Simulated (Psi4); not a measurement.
C2H5Cl2Si (SMILES [CH2][Si](C)(Cl)Cl), doublet, at a GFN2-xTB geometry.

The Psi4 input:
```
memory 2 GB

molecule {
0 2
  C    -1.30812215   -1.52127764   -0.54406338
  Si    0.01262226   -0.32473758   -0.06082586
  C     1.73881233   -1.12320320    0.11087430
  Cl   -0.46846581    0.51463813    1.72890142
  Cl    0.13777144    1.13737520   -1.46996919
  H    -1.54162794   -1.73775962   -1.57106094
  H    -1.87363874   -2.07880668    0.18082678
  H     1.73631846   -1.90049328    0.86868372
  H     2.48251296   -0.38326933    0.39586340
  H     2.05738669   -1.57068661   -0.82546441
}

set basis 6-31g**
set reference uks

energy('b3lyp')
print_variables()
```

Problem. What does this run give for the dipole moment, <S^2>, number of basis functions, total energy, nuclear repulsion energy?

Solution. 
| Property | Value |
|---|---|
| dipole moment | 2.54 D |
| <S^2> | 0.753 |
| number of basis functions | 112 |
| total energy | -1289.1801 Eh |
| nuclear repulsion energy | 351.6465 Eh |

These values belong to the state on which the SCF converged, which isn't shown to be the lowest.

Problem. Roughly what does it cost on one core?

Solution. very roughly 30 core-seconds.
